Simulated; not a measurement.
C₂H₉Si₂ (`C[SiH][SiH2]C`) radical. Total charge 0; spin multiplicity 2.

Cartesian coordinates in Å:
```
C -2.2952 0.4233 0.0198
Si -0.7281 1.2494 -0.6172
Si 1.1138 -0.1572 -0.8444
C 1.7166 -0.9145 0.7686
H -2.5409 -0.4551 -0.5805
H -2.1716 0.1028 1.0588
H -3.1413 1.1127 -0.0205
H -0.4273 2.4750 0.1829
H 2.2156 0.6230 -1.4757
H 0.7353 -1.2477 -1.7893
H 2.0181 -0.1359 1.4724
H 2.5755 -1.5660 0.5886
H 0.9293 -1.5097 1.2364
```

(1) What are the harmonic wavenumbers in cm⁻¹ at PBE0-D4/def2-TZVP (finite differences of forces, unscaled)? (Estimate.)

(2) Is this a minimum?

(3) Give the ideal-gas thermochemistry at 298.15 K and 1 bar (rigid rotor, harmonic oscillator; point group C1, symmetry number 1).

Results:

(1) The program gave: 47, 104, 128, 163, 188, 385, 405, 461, 585, 657, 685, 698, 727, 766, 862, 888, 906, 927, 1265, 1269, 1444, 1447, 1450, 1452, 2177, 2193, 2203, 3042, 3049, 3121, 3134, 3141, 3141.

(2) Yes, all 33 modes are real.

(3) Zero-point energy 257.9 kJ/mol; H(298) − E = 281.8 kJ/mol; entropy 372.6 J/(mol·K), of which translation 164.9, rotation 112.2, vibration 89.7, electronic 5.8; G(298) − E = 170.7 kJ/mol. Modes under 100 cm⁻¹ are hindered rotations or soft bends, so the harmonic entropy is rough.

Wall times of runs on this molecule (13 atoms): PBE0-D4/def2-TZVP relaxation, 20 s; PBE0-D4/def2-TZVP vibrational analysis, 2.8 min. They ran on one NVIDIA H100 GPU, with 2 threads of AMD EPYC 7R13. The hosts and some GPUs were shared, so the times are rough. The program was a development build.
